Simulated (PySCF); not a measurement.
One of the candidates below gave these computed data.

All candidates are C5H10NP.

| technique | computed result |
| --- | --- |
| NMR, other nuclei | isotropic shieldings of nuclei other than C and H, by class: 158 (1 N), 402 (1 P) ppm [GIAO PBE0/pcSseg-1] |
| UV, first state | lowest singlet excitation: 3.14 eV (395 nm, f = 0.000) [TDDFT CAM-B3LYP/def2-SVPD] |
| Rotational structure | rotational constants A, B, C: 2.608, 1.497, 1.135 GHz [GFN2-xTB] |
| 1H NMR | chemical shifts (computed TMS as zero) by class: 3.21 (4 H), 1.38 (6 H) ppm [GIAO PBE0/pcSseg-1] |
| Triplet | lowest triplet excitation (Tamm–Dancoff): 2.78 eV [TDA CAM-B3LYP/def2-SVPD] |
| 13C NMR | chemical shifts (computed TMS as zero) by class: 161.8 (1 C), 54.4 (2 C), 17.3 (2 C) ppm [GIAO PBE0/pcSseg-1] |

Electronic properties: PySCF, gas phase, density fitting. Levels stand in brackets. Geometry: GFN2-xTB, one conformer, isolated molecule. GFN2-xTB frequencies show an imaginary mode (41i cm⁻¹), so this geometry is no minimum at that level. Each NMR value is the plain mean over a class of atoms that symmetry, rotation or inversion makes alike.

Task: Which candidate is it?
A. `CCN(C#P)CC`
B. `CC1=CP(N)CC1`
C. `CCP(C)CC#N`
D. `CC(C)(C)NC#P`
E. `CP1(=N)CC=CC1`

Result: A. It is `CCN(C#P)CC`. Numbering: `[CH3:1][CH2:2][N:3]([C:4]#[P:5])[CH2:6][CH3:7]`. 5 carbons fall into 3 classes; from least to most shielded: triply bonded carbon [C4] (161.8 ppm), sp3 carbon bound to nitrogen [C2/C6] (54.4 ppm, 2 C), methyl carbon [C1/C7] (17.3 ppm, 2 C). Hydrogen classes from least to most shielded: 4 H on 2 like atoms (sp3 carbon bound to nitrogen), C2/C6 (3.21 ppm, a mean of values up to 1.0 ppm apart in this geometry), 6 H on 2 methyl carbons, C1/C7 (1.38 ppm, a mean of values up to 1.2 ppm apart in this geometry). The other shieldings belong to: 158 ppm, nitrogen bonded to 3 C [N3]; 402 ppm, phosphorus bonded to C [P5]. By its constants the optimised geometry is an asymmetric top.

The others, at the same levels:
- `CCP(C)CC#N` fails: it has 5 carbon classes against 3; its computed 13C shifts are 121.7 (1 C), 32.6 (1 C), 19.3 (1 C), 15.6 (1 C), 12.3 (1 C) ppm, 1H shifts are 2.06 (2 H), 1.34 (2 H), 1.30 (3 H), 1.19 (3 H) ppm and rotational constant A is 5.375 GHz (against 2.608 GHz).
- `CC(C)(C)NC#P` fails: its computed 13C shifts are 157.3 (1 C), 52.9 (1 C), 29.9 (3 C) ppm, 1H shifts are 3.79 (1 H), 1.31 (9 H) ppm and rotational constant A is 4.435 GHz (against 2.608 GHz).
- `CP1(=N)CC=CC1` fails: its computed 13C shifts are 135.7 (2 C), 38.2 (2 C), 14.7 (1 C) ppm, 1H shifts are 6.06 (2 H), 2.27 (2 H), 2.05 (2 H), 1.35 (3 H), 0.45 (1 H) ppm and rotational constant A is 3.615 GHz (against 2.608 GHz).
- `CC1=CP(N)CC1` fails: it has 5 carbon classes against 3; its computed 13C shifts are 157.7 (1 C), 139.5 (1 C), 40.4 (1 C), 40.4 (1 C), 23.3 (1 C) ppm, 1H shifts are 5.98 (1 H), 2.43 (2 H), 2.17 (2 H), 1.99 (3 H), 1.13 (2 H) ppm and lowest singlet excitation is 5.51 eV (225 nm, f = 0.182) (against 3.14 eV).

Each candidate is one conformer, not necessarily the lowest. The conformers computed, where there is a choice (atom-mapped SMILES and torsion angles):
- `[CH3:1][CH2:2][N:3]([C:4]#[P:5])[CH2:6][CH3:7]`: C1–C2–N3–C4 -73°, C2–N3–C6–C7 -89°
- `[CH3:1][CH2:2][P:3]([CH3:4])[CH2:5][C:6]#[N:7]`: C1–C2–P3–C4 -79°, C2–P3–C5–C6 167°
- `[CH3:1][C:2]([CH3:3])([CH3:4])[NH:5][C:6]#[P:7]`: C1–C2–N5–C6 50°

The conformers of `CP1(=N)CC=CC1` and `CC1=CP(N)CC1` aren't listed.

Run times: 9 timed runs behind this (inputs of 17 atoms) took 24 s to 1.9 min of wall time each (median 52 s), on one thread of Arm Neoverse N1 or Arm Neoverse V1 (where recorded). For example: PBE0/pcSseg-1 NMR shielding (5 runs), 24 to 73 s each; TDDFT B3LYP/def2-SVPD, 52 s; TDDFT CAM-B3LYP/def2-SVPD (2 runs), 52 to 82 s each. This isn't a like-for-like benchmark. Some hosts were shared, so the times are rough.
